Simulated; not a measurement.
Db III, 103 electrons, occupied as [Rn] 5f14 6d(up 2, down 1) (spins set by hand, not the high-spin state). Method: scalar-relativistic Kohn-Sham, BLYP, spin-polarised, spherical densities, point nucleus; computed with a radial shooting solver on a logarithmic mesh with Libxc functionals.

Normalised radial functions P(r) = r R(r), r in bohr:

r,6d up
0.001632,0.0001
0.002229,0.0001
0.003021,0.0003
0.004095,0.0006
0.005594,0.0013
0.007581,0.0028
0.01027,0.0060
0.01392,0.0124
0.01902,0.0250
0.02578,0.0467
0.03494,0.0804
0.04774,0.1239
0.06469,0.1564
0.08768,0.1415
0.1198,0.0387
0.1623,-0.1232
0.22,-0.2172
0.3006,-0.0931
0.4073,0.1868
0.5521,0.3276
0.7542,0.1067
1.022,-0.3181
1.385,-0.6518
1.893,-0.7368
2.565,-0.5951
3.476,-0.3523
4.749,-0.1383
6.436,-0.0329

6d up: eigenvalue -17.782 eV, 3 radial nodes at r = 0.129, 0.335, 0.818 bohr, <r> = 2.21 bohr, 90 % of the charge inside 3.36 bohr.

Cost: the calculation behind this took 0.52 s of wall time on one thread (processor not recorded).
